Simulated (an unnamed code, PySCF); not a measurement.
Energy difference R1 → P1, each structure at its B3LYP-D3(BJ)/def2-TZVP stationary point, reached from a drawn start; harmonic modes at that level show minima.
R1, ClGeH7OSi (SMILES Cl.[SiH3][O][GeH3]) (charge 0, multiplicity 1):
```tsv
atom	x (Å)	y (Å)	z (Å)
Si	1.6298	-0.1696	-0.2207
O	0.0388	0.0667	0.1571
Ge	-1.4837	-0.2647	-0.7561
H	1.9849	0.5943	-1.4406
H	2.4284	0.3012	0.9283
H	1.8883	-1.6077	-0.4710
H	-1.5266	-1.7744	-1.0356
H	-2.6008	0.1990	0.1792
H	-1.4186	0.5479	-2.0580
Cl	-0.6369	1.3130	2.9336
H	-0.3036	0.7944	1.7836
```
P1, ClGeH7OSi (SMILES [OH][GeH3].[SiH3]Cl) (charge 0, multiplicity 1):
```json
[
 {"atom": "Si", "x (Å)": "-1.9490", "y (Å)": "-0.0110", "z (Å)": "0.8751"},
 {"atom": "Cl", "x (Å)": "-1.3005", "y (Å)": "-1.9772", "z (Å)": "0.6540"},
 {"atom": "H", "x (Å)": "-3.0113", "y (Å)": "-0.0391", "z (Å)": "1.9012"},
 {"atom": "H", "x (Å)": "-2.4855", "y (Å)": "0.4590", "z (Å)": "-0.4115"},
 {"atom": "H", "x (Å)": "-0.8182", "y (Å)": "0.8082", "z (Å)": "1.3426"},
 {"atom": "O", "x (Å)": "0.3654", "y (Å)": "0.0338", "z (Å)": "-1.3456"},
 {"atom": "Ge", "x (Å)": "1.9629", "y (Å)": "0.3317", "z (Å)": "-0.5775"},
 {"atom": "H", "x (Å)": "0.1050", "y (Å)": "-0.8928", "z (Å)": "-1.2941"},
 {"atom": "H", "x (Å)": "2.1595", "y (Å)": "1.8455", "z (Å)": "-0.7111"},
 {"atom": "H", "x (Å)": "1.9174", "y (Å)": "-0.1063", "z (Å)": "0.8986"},
 {"atom": "H", "x (Å)": "3.0544", "y (Å)": "-0.4519", "z (Å)": "-1.3316"}
]
```

P less R. No zero-point or thermal terms; no spin–orbit coupling. One arrangement of each flexible species, with no search for the lowest. No counterpoise correction.

Frozen-core correlation throughout. In cc and def2 sets filled d and f shells under p-block atoms count as core. CBS(a, b) extrapolates the correlation energy as X⁻³ and adds the Hartree–Fock energy of set b.

Programs: unnamed code; PySCF for the D3/D4 terms. All values are computed, each at the level named.

The comparison value is 15.6 kJ/mol (MP2/CBS(def2-TZVPPD, def2-QZVPPD) + ΔCCSD(T)/def2-TZVPPD). It is a level with limits of its own, not the exact answer.

Task: Order these levels by how close they come to the comparison value for the reaction energy, closest first: BLYP/def2-TZVPPD, HF/def2-SVPD, PBE/def2-TZVPPD, revPBE-D4/def2-TZVPPD, BLYP-D3(BJ)/def2-TZVPPD. Give each level's value less the comparison value.

Result: BLYP-D3(BJ)/def2-TZVPPD (0.6 kJ/mol), BLYP/def2-TZVPPD (1.7 kJ/mol), HF/def2-SVPD (-2.5 kJ/mol), PBE/def2-TZVPPD (-6.8 kJ/mol), revPBE-D4/def2-TZVPPD (-8.3 kJ/mol)
